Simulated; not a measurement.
Consider the redistribution: digermane + `OB(Cl)CCl` → `O[B]([GeH3])CCl` + `[Cl][GeH3]`.

Program: an electronic-structure code. Geometries: PBE0-D4/def2-TZVP. ΔE: electronic, gas phase. CBS: MP2 limit from def2 TZ/QZ plus the TZ coupled-cluster correction, frozen cores. For Ge outer-core shells are correlated without core-valence functions, which leaves a few kJ/mol of doubt a bond. Scalar relativity is left out up to krypton. Each species was taken in one conformer, which may not be the lowest.

`[GeH3][GeH3]`:

Z-matrix (Å, degrees):
```
Ge
Ge 1 2.420
H 1 1.537 2 110.3
H 1 1.537 2 110.4 3 120.0
H 1 1.537 2 110.3 3 -120.0
H 2 1.537 1 110.4 3 -179.4
H 2 1.537 1 110.3 3 -59.4
H 2 1.537 1 110.3 3 60.6
```

`OB(Cl)CCl`:

Cartesian coordinates in Å:
```
O -1.594 0.042 -0.648
B -0.306 -0.317 -0.663
Cl 0.286 -1.286 -2.007
C 0.728 0.079 0.458
Cl -0.030 1.060 1.747
H -1.795 0.569 0.139
H 1.554 0.660 0.046
H 1.157 -0.807 0.929
```

`O[B]([GeH3])CCl`:

```xyz
11

O    -0.558    1.719    0.526
B    -0.167    0.441    0.329
Ge   -0.260   -0.448   -1.553
C     0.373   -0.324    1.600
Cl    2.149   -0.386    1.332
H    -0.836    2.176   -0.273
H    -1.255   -1.625   -1.548
H     1.089   -0.986   -2.051
H    -0.774    0.574   -2.592
H     0.032   -1.354    1.697
H     0.206    0.211    2.535
```

`[Cl][GeH3]`:

Z-matrix (Å, degrees):
```
Ge
Cl 1 2.155
H 1 1.532 2 107.1
H 1 1.532 2 107.1 3 -120.0
H 1 1.532 2 107.1 3 120.0
```

| species | CCSD(T)/def2-TZVPP energy (Eh) |
| --- | --- |
| `[GeH3][GeH3]` | -4154.80402 |
| `OB(Cl)CCl` | -1059.32398 |
| `O[B]([GeH3])CCl` | -2676.93700 |
| `[Cl][GeH3]` | -2537.16272 |

Question: Work out ΔE.

Answer: ΔE = (-2676.93700) + (-2537.16272) − (-4154.80402) − (-1059.32398) = 0.02828 Eh = +74.2 kJ/mol. CCSD(T)/CBS gives +73.9 kJ/mol.

Largest T1 diagnostic among the species: 0.013.

In def2-TZVPP, CCSD(T) changes the Hartree–Fock value by +7.7 kJ/mol (the triples alone add +0.7 kJ/mol) and MP2 changes it by +10.5 kJ/mol.

Wall-clock times of runs on species here (5 to 11 atoms): PBE0-D4/def2-TZVPP single point (4 runs), 1.1 to 5.5 s each on 2 to 4 threads; PBE0-D4/def2-TZVP relaxation (4 runs), 4.6 to 53 s each on 2 to 4 threads; CCSD(T)/def2-TZVPP single point (4 runs), 1.9 s to 4.5 min each on 2 to 4 threads, plus one NVIDIA H100 GPU for one of the runs; PBE0-D4/def2-TZVP vibrational analysis (3 runs), 14 s to 3.5 min each on 2 threads. They ran on Arm Neoverse V1 or Arm Neoverse V2 (where recorded). Some hosts and some GPUs were shared with other jobs. The program was a development build.
